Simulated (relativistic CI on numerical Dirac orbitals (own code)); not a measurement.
Radial Dirac CI calculation of Sb⁶⁺: levels, rates and radial parameters.

Command:

```sh
python run_levels.py task.json out
```

Input:

```
atom Sb  Z=51  charge=6  electrons=45
nucleus A=121  rms_radius_fm=4.6802
hamiltonian dirac-coulomb  breit=on  qed=on  c_scale=1
orbitals kli  potential=per-configuration
slater_scale 1
correlation none
mixing on
configurations
  [Kr] 4d9
  [Kr] 4d8 5s
  [Kr] 4d8 4f
  [Ar] 3d10 4s2 4p5 4d10
  [Kr] 4d8 5p
  [Kr] 4d7 4f2
  [Kr] 4d8 5d
  [Kr] 4d8 6s
  [Ar] 3d10 4s 4p6 4d10
  [Kr] 4d7 5s2
  [Kr] 4d8 6p
  [Kr] 4d8 5f
  [Ar] 3d10 4s2 4p5 4d9 4f
  [Kr] 4d8 6d
  [Kr] 4d7 5s 5p
  [Kr] 4d8 7s
  [Kr] 4d8 5g
  [Kr] 4d8 7p
  [Kr] 4d8 6f
  [Kr] 4d7 5p2
  [Kr] 4d7 4f 5s
  [Ar] 3d10 4s2 4p5 4d9 5s
  [Ar] 3d10 4s 4p6 4d9 4f
  [Kr] 4d7 4f 5p
  [Ar] 3d10 4s2 4p5 4d9 5p
  [Ar] 3d10 4s2 4p4 4d9 4f2
  [Ar] 3d10 4s2 4p5 4d9 5d
end
```

Hardware: one thread of Neoverse-V1, on a shared host. Rates were computed among at most 60 levels.

Q: How large is the problem, and how long does it take?

A: 5734 determinants at the lowest M give 5734 levels; 255 SCF iterations in all; about 7 s of CPU and 0.25 GiB at the peak.
